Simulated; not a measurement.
`B[SiH](F)[SeH]` + `[OH][SnH2][Cl]` → `[Cl][SnH2][SeH]` + `B[SiH](O)F`  (redistribution)

Program: an electronic-structure code. Geometries: PBE0-D4/def2-TZVP. ΔE: electronic, gas phase. CCSD(T)/CBS is the MP2 limit (def2-TZVPP, def2-QZVPP) plus CCSD(T) − MP2 in def2-TZVPP, frozen cores. Functionals use def2-TZVPP. def2 core potentials past Kr. For Se, Sn outer-core shells are correlated without core-valence functions, which leaves a few kJ/mol of doubt a bond. Scalar relativity is left out up to krypton. One conformer a species, not always the lowest. Close contacts that the SMILES don't draw, and that count in the energies: Se···B 2.25 Å in `B[SiH](F)[SeH]`.

```csv
level,ΔE (kcal/mol),difference from CCSD(T)/CBS
ωB97X-V,-18.8,0.1
PBE0,-14.8,4.1
HF/def2-TZVPP,-35.3,-16.4
MP2/def2-TZVPP,-16.8,2.1
SCS-MP2/def2-TZVPP,-19.7,-0.8
CCSD/def2-TZVPP,-21.0,-2.1
CCSD(T)/def2-TZVPP,-18.1,0.8
HF/def2-QZVPP,-35.5,-16.6
HF/CBS(def2),-35.6,-16.7
MP2/CBS(def2),-17.6,1.3
CCSD(T)/CBS,-18.9,0
```

Largest T1 diagnostic among the species: 0.013.

The D4 term adds +0.9 kcal/mol with B3LYP and +0.4 kcal/mol with PBE0; it sums over pairs of atoms, weighted by their polarisabilities, and B3LYP, whose exchange is more repulsive, gets the larger term. From PBE to PBE0 (25 % exact exchange), in def2-TZVPP and without D4, ΔE moves by −4.4 kcal/mol. In def2-TZVPP, CCSD(T) changes the Hartree–Fock value by +17.2 kcal/mol (the triples alone add +2.9 kcal/mol) and MP2 changes it by +18.6 kcal/mol.

B3LYP here is the variant with VWN-RPA as its local correlation; programs differ in this.

CCSD(T)/CBS has its own doubt, a few kJ/mol and more with outer-core shells, so smaller differences from it don't rank the levels.

Wall-clock times of runs on species here (6 to 8 atoms): PBE0-D4/def2-TZVPP single point (4 runs), 1.9 to 3 s each on 2 to 4 threads; MP2/def2-QZVPP single point (4 runs), 11 to 18 s each on 2 to 4 threads; PBE0-D4/def2-TZVP relaxation (4 runs), 21 to 45 s each on 2 to 4 threads; PBE0-D4/def2-TZVP vibrational analysis (3 runs), 67 s to 1.7 min each on 2 threads. The processor was Arm Neoverse V1 (where recorded). Some hosts were shared, and the program was a development build.
